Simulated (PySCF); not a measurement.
Two-component Hartree-Fock for Fr⁵⁹⁺ (francium, charge +59)

Start: [Ar] 3d10. Calculated with PySCF 2.14 in an uncontracted even-tempered set (15 s from 18 bohr⁻², ratio 2.8; 13 p from 24 bohr⁻², ratio 2.8; 8 d from 24 bohr⁻², ratio 2.8; 3 f from 87 bohr⁻², ratio 3): generalised Hartree-Fock with the X2C-1e Hamiltonian and a Gaussian nucleus; one run each with spin-orbit coupling (SO) switched off, then screened by Boettger's factors.

| spinor shell | electrons | ε, spin-free (eV) | ε, screened SO (eV) | weight of nominal j (screened SO) | rms radius, screened SO (bohr) |
| --- | --- | --- | --- | --- | --- |
| 1s1/2 | 2 | -105345.7 | -105294.1 | 1.000 | 0.0166 |
| 2s1/2 | 2 | -22295.2 | -22280.0 | 1.000 | 0.0671 |
| 2p1/2 | 2 | -19433.1 | -21572.5 | 1.000 | 0.0564 |
| 2p3/2 | 4 | -19433.1 | -18643.1 | 1.000 | 0.0652 |
| 3s1/2 | 2 | -8017.5 | -8013.4 | 1.000 | 0.168 |
| 3p1/2 | 2 | -7187.7 | -7702.6 | 1.000 | 0.160 |
| 3d3/2 | 4 | -6432.1 | -6520.9 | 1.000 | 0.152 |
| 3d5/2 | 6 | -6432.1 | -6372.1 | 1.000 | 0.157 |

Task: Where does 3p3/2 lie, and what is the 3p spin-orbit splitting (screened SO)?

Result: At -6993.1 eV, 709.46 eV above 3p1/2.

| quantity | spin-free | screened SO |
| --- | --- | --- |
| E (hartree) | -21313.74367 | -21368.27952 |
| M_J | 0 | 0 |
| ⟨J²⟩ | 0.000 | 0.000 |
| ⟨L²⟩ | 0.000 | 0.130 |
| ⟨S²⟩ | 0.000 | 0.130 |

Breit and QED terms are absent; they matter most for the inner s and p1/2 levels.

Densities and radii are taken from the X2C orbitals without a picture-change correction, which distorts them close to the nucleus.

Without spin-orbit coupling the j labels of p, d and f shells carry no meaning; the spin-free column gives the mean over the occupied spinors of each nl shell.
